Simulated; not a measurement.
`[BH2][Zn][CH2]C` + `FC1N[SiH2]1` → `BN1[SiH2]C1F` + `C[CH2][ZnH]`  (cleavage of the B–Zn bond)

Gas-phase electronic energies from the program, PBE0-D4/def2-TZVP geometries. CCSD(T)/CBS adds triple-zeta CCSD(T) − MP2 to the extrapolated MP2 energy (def2 sets, frozen cores). DFT in def2-TZVPP. B3LYP here is the variant with VWN-RPA as its local correlation; programs differ in this. Scalar relativity is left out up to krypton. One conformer a species, not always the lowest.

`[BH2][Zn][CH2]C`:

Cartesian coordinates in Å:
```
B 1.130 -2.803 -0.258
Zn 0.550 -0.809 -0.356
C 0.003 1.076 -0.445
C -0.999 1.520 0.621
H 1.632 -3.288 0.719
H 0.990 -3.567 -1.173
H 0.908 1.693 -0.384
H -0.408 1.264 -1.444
H -1.934 0.954 0.565
H -0.608 1.384 1.633
H -1.264 2.579 0.523
```

`FC1N[SiH2]1`:

Cartesian coordinates in Å:
```
F 1.765 -0.784 0.708
C 0.829 0.152 0.318
N 0.218 -0.102 -0.941
Si -0.990 -0.181 0.260
H 1.250 1.142 0.500
H 0.474 0.348 -1.803
H -1.957 0.931 0.430
H -1.590 -1.505 0.528
```

`BN1[SiH2]C1F`:

Z-matrix (Å, degrees):
```
Si
N 1 1.724
C 1 1.853 2 47.5
H 1 1.479 2 118.0 3 -110.4
H 1 1.477 2 117.7 3 105.9
B 2 1.397 1 156.2 3 177.3
F 3 1.370 1 120.1 2 103.1
H 3 1.089 1 126.2 2 -103.0
H 6 1.197 2 118.7 1 2.7
H 6 1.197 2 119.2 1 -176.9
```

`C[CH2][ZnH]`:

```xyz
9

C    -0.092    1.130   -0.111
C     0.153   -0.212    0.578
Zn   -0.034   -1.790   -0.561
H     0.603    1.298   -0.939
H     0.028    1.972    0.580
H    -1.101    1.200   -0.525
H    -0.534   -0.329    1.425
H     1.158   -0.232    1.014
H    -0.181   -3.038   -1.463
```

```
             level  ΔE (kJ/mol)  difference from CCSD(T)/CBS
            PBE-D4       -160.2                         -2.9
         r2SCAN-D4       -164.1                         -6.8
               PBE       -157.0                          0.3
             B3LYP       -162.4                         -5.1
     HF/def2-TZVPP       -166.0                         -8.7
    MP2/def2-TZVPP       -166.3                         -9.0
     HF/def2-QZVPP       -165.7                         -8.4
SCS-MP2/def2-QZVPP       -162.5                         -5.2
      HF/CBS(def2)       -165.6                         -8.3
     MP2/CBS(def2)       -161.3                         -4.0
       CCSD(T)/CBS       -157.3                            0
```

Largest T1 diagnostic among the species: 0.014.

The D4 term adds −5.1 kJ/mol with B3LYP and −2.7 kJ/mol with PBE0; it sums over pairs of atoms, weighted by their polarisabilities, and B3LYP, whose exchange is more repulsive, gets the larger term.

CCSD(T)/CBS has its own doubt, a few kJ/mol, so smaller differences from it don't rank the levels.

Wall times of runs on species here (8 to 11 atoms): PBE-D4/def2-TZVPP single point (4 runs), 1.8 to 2.5 s each; PBE0-D4/def2-TZVPP single point (4 runs), 2 to 3.7 s each; r2SCAN-D4/def2-TZVPP single point (4 runs), 3.4 to 5.5 s each; PBE0-D4/def2-TZVP relaxation (4 runs), 11 to 71 s each; CCSD(T)/def2-TZVPP single point (2 runs), 60 to 92 s each; PBE0-D4/def2-TZVP vibrational analysis (2 runs), 71 to 98 s each. They ran on 2 to 4 threads of Arm Neoverse V1 or Arm Neoverse V2. The hosts were shared, and the program was a development build.
